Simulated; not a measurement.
Ru, 44 electrons, occupied as [Kr] 4d7 5s1.

Method: scalar-relativistic Kohn-Sham, SCAN, spin-polarised, spherical densities, finite nucleus; open shells are filled with parallel spins first (spin-orbit coupling, left out, can overturn this in heavy ions); meta-GGA in the generalised Kohn-Sham scheme; Fermi nuclear charge, rms radius 4.4809 fm; computed with a radial shooting solver on a logarithmic mesh with Libxc functionals.

Energy parts (hartree):
| part | energy |
|---|---|
| total | -4531.73988 |
| kinetic | 4686.29852 |
| electron-nucleus | -10931.69563 |
| Hartree | 1847.96143 |
| exchange-correlation | -134.30421 |

Orbitals (lengths in bohr, moments of r in powers of bohr):
\begin{tabular}{lrrr}
orbital & occ. & eigenvalue (hartree) & <r^2> \\ \hline
1s up & 1 & -807.8508 & 0.001510 \\
1s down & 1 & -807.8499 & 0.001510 \\
2s up & 1 & -116.6712 & 0.02498 \\
2s down & 1 & -116.6545 & 0.02498 \\
2p up & 3 & -104.3687 & 0.01970 \\
2p down & 3 & -104.3554 & 0.01969 \\
3s up & 1 & -20.75452 & 0.1846 \\
3s down & 1 & -20.74711 & 0.1846 \\
3p up & 3 & -16.67299 & 0.1882 \\
3p down & 3 & -16.66371 & 0.1882 \\
3d up & 5 & -10.14178 & 0.1767 \\
3d down & 5 & -10.12495 & 0.1766 \\
4s up & 1 & -2.92496 & 1.186 \\
4s down & 1 & -2.83795 & 1.179 \\
4p up & 3 & -1.79439 & 1.469 \\
4p down & 3 & -1.70137 & 1.457 \\
4d up & 5 & -0.22952 & 3.553 \\
4d down & 2 & -0.12953 & 3.807 \\
5s up & 1 & -0.19191 & 11.90 \\
\end{tabular}

The highest occupied level is 4d down at -3.525 eV. The electron density at the nucleus is 1.124e+05 e/bohr^3 (large components only). For comparison, the ionisation energy in NIST's Atomic Spectra Database is 7.361 eV (measured). In exact Kohn-Sham theory the highest level is minus the ionisation energy, but local and semilocal functionals leave it too shallow, through self-interaction and a potential that decays too fast; potentials with the right tail come closer. The density falls to 0.001 e/bohr^3 at r = 4.46 bohr.

Empty levels of this run are not shown, since the potential may be unsettled where no density lies.

Cost: the calculation behind this needed 0.29 s (wall time) on one thread (processor not recorded).
